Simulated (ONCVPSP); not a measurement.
Al: ONCV pseudisation with LDA (Perdew-Wang 92), non-relativistic reference atom.

aluminium (Al), optimised norm-conserving Vanderbilt (ONCV), made with ONCVPSP 4.0.1 (LDA (Perdew-Wang 92), non-relativistic). Core [Ne], reference 3s2 3p1. Waves: 3s: rc 1.95 bohr, ncon 3, nbas 7, qcut 3.6 1/bohr, 3 projectors, debl 0.8 Ha; 3p: rc 2.55 bohr, ncon 4, nbas 8, qcut 3 1/bohr, 2 projectors, debl 2 Ha. Local part: polynomial inside 1.65 bohr (lpopt 5, dvloc0 0 Ha). Core correction: polynomial model core, fcfact 0.7.

All-electron outer shells of the reference configuration (LDA (PZ), non-relativistic, ld1.x):

```
shell  level (eV)  outermost node (bohr)  outermost maximum (bohr)
   2s     -107.05                   0.17                      0.50
   2p      -69.75                      –                      0.43
   3s       -7.81                   0.80                      2.06
   3p       -2.80                   0.82                      2.64
```

Task: Estimate the cutoffs (Ha) at which the residual kinetic energy of the hardest occupied pseudo-wave falls to 1 and 0.1 mHa per electron.

Result: 5.3 Ha and 10 Ha.

Task: What does a ghost test show?

Result: No bound ghost flagged; GHOST(+) flagged for s at 124.8 eV.

Task: Which valence shell sets the plane-wave cutoff?

Result: 3s: 5 Ha for 1 mHa per electron, against 2 Ha for 3p.

Task: Tests: 3s2 3p0; 3s1 3p0; 3s2 3p0.5; 3s0 3p3. Which has the largest error in its energy relative to the reference configuration, and how large is it?

Result: 3s0 3p3, with -6.0 meV (all-electron minus pseudo) on +10.43 eV.

The ONCVPSP run behind this needed 2.8 s (wall time) on one thread (processor not recorded).
